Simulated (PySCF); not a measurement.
## Telling settings apart by their effects on BLYP/pcSseg-1 results

PySCF (NMR shieldings with GIAOs, density fitting), isolated neutral molecules in closed-shell states, PBE0-D3(BJ)/def2-SVP geometries kept fixed through all settings. Starting from BLYP/pcSseg-1, one thing was changed at a time: the functional to PBE, the functional to PBE0, the functional to CAM-B3LYP.

Changes against BLYP/pcSseg-1 in 4 molecules:

```csv
molecule,changed to,mean 1H shielding (ppm),HOMO energy (eV),mean 13C shielding (ppm),mean 15N shielding (ppm)
N[SiH]1C=CC=C1,PBE,-0.28,-0.19,+4.7,+3.6
N[SiH]1C=CC=C1,PBE0,-0.26,-1.26,+6.9,+6.7
N[SiH]1C=CC=C1,CAM-B3LYP,-0.15,-2.50,+2.0,+5.9
C=C(C)[SiH2]C#N,PBE,-0.25,-0.18,+4.5,+2.6
C=C(C)[SiH2]C#N,PBE0,-0.16,-1.31,+6.9,-0.6
C=C(C)[SiH2]C#N,CAM-B3LYP,-0.02,-2.60,+3.4,-2.4
N#CC1([SiH3])CC1,PBE,-0.24,-0.16,+4.3,+3.4
N#CC1([SiH3])CC1,PBE0,-0.14,-1.41,+8.8,+1.2
N#CC1([SiH3])CC1,CAM-B3LYP,-0.02,-2.74,+7.0,-2.2
C#C/C=N\[SiH2]C,PBE,-0.24,-0.13,+3.6,+6.6
C#C/C=N\[SiH2]C,PBE0,-0.11,-1.60,+6.9,+1.4
C#C/C=N\[SiH2]C,CAM-B3LYP,+0.03,-2.99,+4.1,-7.8
```

For `N#CC1C[SiH2]C1` the BLYP/pcSseg-1 run gave mean 1H shielding 28.70 ppm, HOMO energy -7.30 eV, mean 13C shielding 127.7 ppm, mean 15N shielding -37.1 ppm. The changed runs lost their labels:

| run | mean 1H shielding (ppm) | HOMO energy (eV) | mean 13C shielding (ppm) | mean 15N shielding (ppm) |
| --- | --- | --- | --- | --- |
| A | 28.62 | -8.74 | 137.7 | -36.1 |
| B | 28.78 | -10.08 | 135.5 | -39.7 |
| C | 28.47 | -7.45 | 133.0 | -33.4 |

Problem. Which run belongs to which change?

Solution. A: PBE0; B: CAM-B3LYP; C: PBE.

```
run  change of mean 1H shielding (ppm), here / mean of the others  change of HOMO energy (eV), here / mean of the others  change of mean 13C shielding (ppm), here / mean of the others  change of mean 15N shielding (ppm), here / mean of the others  next best match
  A                                                 -0.08 / -0.17                                          -1.44 / -1.39                                                   +10.0 / +7.4                                                    +1.0 / +2.2        CAM-B3LYP
  B                                                 +0.08 / -0.04                                          -2.78 / -2.71                                                    +7.8 / +4.1                                                    -2.6 / -1.6             PBE0
  C                                                 -0.23 / -0.25                                          -0.15 / -0.17                                                    +5.3 / +4.3                                                    +3.7 / +4.0             PBE0
```

Each run is given to the change whose mean effect on the other molecules lies nearest, every quantity measured in units of its scatter between molecules.

Problem. Would one quantity have been enough? Give each run to the change with the nearest mean effect on that quantity alone.

Solution. HOMO energy: 3 of 3 runs rightly; mean 15N shielding: 3 of 3 runs rightly; mean 1H shielding: 2 of 3 runs rightly; mean 13C shielding: 2 of 3 runs rightly.

Only sets that this rule tells apart clearly are shown.

Wall time of the runs with 13 atoms in the input: PBE0/pcSseg-1 NMR shielding (5 runs), 9.8 to 13 s each; CAM-B3LYP/pcSseg-1 NMR shielding (5 runs), 14 to 17 s each; BLYP/pcSseg-1 NMR shielding (5 runs), 14 to 30 s each; PBE/pcSseg-1 NMR shielding (5 runs), 15 to 29 s each. They ran on one thread of various Arm Neoverse processors. This isn't a like-for-like benchmark. The hosts were shared with other jobs, which can slow a run.
